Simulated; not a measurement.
The gradient vanishes at this geometry of ZrBr3.

```xyz
4

Zr     0.0000     0.0000     0.0000
Br    -1.9610    -1.5072    -0.2259
Br    -0.0066     2.2215    -1.1106
Br     1.9677    -0.7143     1.3365
```
Charge 0, spin multiplicity 2.

### Question
Is this stationary point a minimum or a saddle point for r2SCAN/def2-TZVP with def2 ECPs, unrestricted? Give the evidence from the Hessian.

### Answer
Minimum. Harmonic wavenumbers (cm⁻¹): 45, 56, 56, 220, 319, 319. No other multiplicity that converged ends lower. At this point <S²> = 0.75. Spin–orbit coupling is left out, which matters for heavy atoms.
